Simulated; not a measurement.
Results of a calculation; reference values are marked as such.
Kinetic energies: the exact non-interacting value of the Kohn-Sham orbitals and orbital-free approximations, as 100 (|E| - |E exact|)/|E exact|, negative where the magnitude is too small. Species: Ba [Xe] 6s2; Mo [Kr] 4d5 5s1; Ra [Rn] 7s2; Cr17+ [He] 2s2 2p3. Level of theory: non-relativistic Kohn-Sham, PBE, spin-polarised, spherical densities, point nucleus (a radial shooting solver on a logarithmic mesh with Libxc functionals). Every spin shell is full or empty, so the densities are truly spherical. Functionals are evaluated on that one density, not self-consistently.

| functional | Ba | Mo | Ra | Cr17+ |
|---|---|---|---|---|
| exact (hartree) | 7883.04 | 3975.27 | 23093.3 | 836.264 |
| Thomas-Fermi | -5.15 | -5.57 | -4.46 | -8.09 |
| von Weizsacker | -59.95 | -55.96 | -65.72 | -30.58 |
| TF + vW/9 | -0.70 | -0.68 | -0.65 | -0.38 |
| TF + vW/5 | +2.86 | +3.24 | +2.40 | +5.79 |
| LC94 | +0.04 | +0.08 | +0.04 | +0.02 |
| APBEK | +0.08 | +0.14 | +0.06 | +0.08 |
| revAPBEK | +0.25 | +0.34 | +0.19 | +0.58 |
| Perdew 92 | -0.69 | -0.67 | -0.64 | -0.36 |
| Pearson | -0.92 | -0.97 | -0.79 | -2.55 |
| LKT | +18.34 | +20.54 | +15.36 | +37.36 |
| PG1 | +14.37 | +16.19 | +11.96 | +31.31 |
| DePristo-Kress | -0.14 | -0.06 | -0.19 | -0.45 |
| Ernzerhof | -0.44 | -0.37 | -0.45 | +0.87 |

Timing: 4 timed runs behind this took 0.2 to 0.73 s of wall time each, on one thread (processor not recorded).
